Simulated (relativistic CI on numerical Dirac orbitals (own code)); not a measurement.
No4+: 5d photoemission

Computed with this model: Dirac-Coulomb-Breit CI, orbitals from a KLI potential per configuration, model QED (radiative potential, 1s self-energy scaled to tabulated hydrogen-like ionisation energies), valence Slater integrals scaled by 0.9, multiplet model of photoemission in the sudden approximation; configurations [Rn] 5f12 → [Xe] 4f14 5d9 5f12 6s2 6p6; 300 K; Lorentzian 0.8 eV and Gaussian 0.6 eV FWHM. Energies are those of the free ion, without screening or charge transfer. The energies are binding energies and can lie tens of eV above those of solids. S is read from ⟨S²⟩ = S(S + 1).

Field parameters in Wybourne normalisation; cubic f-shell fields have B⁴₄ = √(5/14) B⁴₀ and B⁶₄ = −√(7/2) B⁶₀. The field is a parameter set, without covalency.

Computed curve for free ion, scaled to 100 at the maximum (points under 2 are left out and the grid is thinned):

(Energy (eV), Intensity): (196.5, 2.0), (197.5, 3.3), (198.4, 6.1), (199.4, 20.7), (200.4, 99.1), (201.4, 45.3), (202.3, 18.4), (203.3, 52.8), (204.3, 41.1), (205.3, 33.1), (206.2, 27.4), (207.2, 28.4), (208.2, 23.5), (209.2, 19.8), (210.1, 16.3), (211.1, 33.4), (212.1, 39.9), (213.1, 29.7), (214.0, 31.0), (215.0, 37.7), (216.0, 12.6), (217.0, 5.4), (217.9, 2.8), (218.9, 2.1), (219.9, 2.1), (220.9, 3.1), (221.8, 4.4), (222.8, 7.8), (223.8, 38.9), (224.8, 31.4), (225.7, 54.6), (226.7, 61.4), (227.7, 20.2), (228.7, 12.5), (229.6, 13.3), (230.6, 27.4), (231.6, 39.7), (232.6, 7.2), (233.5, 3.6), (234.5, 2.1)

The ground state has S = 0.98, and the centroid lies at 213.68 eV.
